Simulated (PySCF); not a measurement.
Here is a job for PySCF.
```python
from pyscf import gto, scf

mol = gto.M(
    atom='''
C     1.998874   -0.612181    1.371393
N     1.482944   -0.382192    0.114880
C     2.049960   -1.199986   -0.929442
Si    0.027150    0.543950   -0.151007
C     0.048209    2.019638    1.064060
C     0.010460    1.179195   -1.942587
N    -1.336118   -0.514183    0.042411
C    -1.386370   -1.455335    1.137988
C    -2.651899   -0.186202   -0.453825
H     2.956650   -1.091631    1.442111
H     1.667741    0.021833    2.166945
H     3.140055   -1.122520   -0.914653
H     1.684828   -0.870414   -1.896903
H     1.781555   -2.252261   -0.795181
H    -0.161496    1.695789    2.079070
H    -0.713201    2.746562    0.796383
H     1.003764    2.534148    1.073834
H     0.989816    1.536129   -2.242335
H    -0.676935    2.011920   -2.042850
H    -0.298899    0.413596   -2.645921
H    -1.955526   -1.058880    1.987596
H    -1.867220   -2.381350    0.809435
H    -0.376802   -1.679542    1.472051
H    -2.566221    0.487918   -1.300149
H    -3.163202   -1.097263   -0.777771
H    -3.268188    0.294528    0.315869
''',
    basis='3-21g',
    charge=0,
    spin=1,
    verbose=4,
)

mf = scf.UHF(mol)
mf = mf.density_fit(auxbasis='def2-universal-jkfit')
mf.kernel()
```

Task: Predict the number of basis functions from DF-HF/3-21G (PySCF).

Result: 119

Task: Estimate the nuclear repulsion energy that DF-HF/3-21G returns for this input.

Result: 601.2647 Eh

Task: What is the computed total energy (DF-HF/3-21G)?

Result: -631.5209 Eh

Task: Estimate the Mulliken (on the basis functions themselves) charges in atom order that DF-HF/3-21G returns for this input.

Result: C1 -0.18, N2 -1.03, C3 -0.33, Si4 2.10, C5 -1.13, C6 -1.14, N7 -1.00, C8 -0.35, C9 -0.33, H10 0.18, H11 0.19, H12 0.19, H13 0.20, H14 0.20, H15 0.21, H16 0.21, H17 0.22, H18 0.22, H19 0.21, H20 0.22, H21 0.17, H22 0.19, H23 0.22, H24 0.19, H25 0.19, H26 0.17

Task: Give the <S^2> at the level DF-HF/3-21G.

Result: 0.760

These values belong to the state on which the SCF converged, which isn't shown to be the lowest.
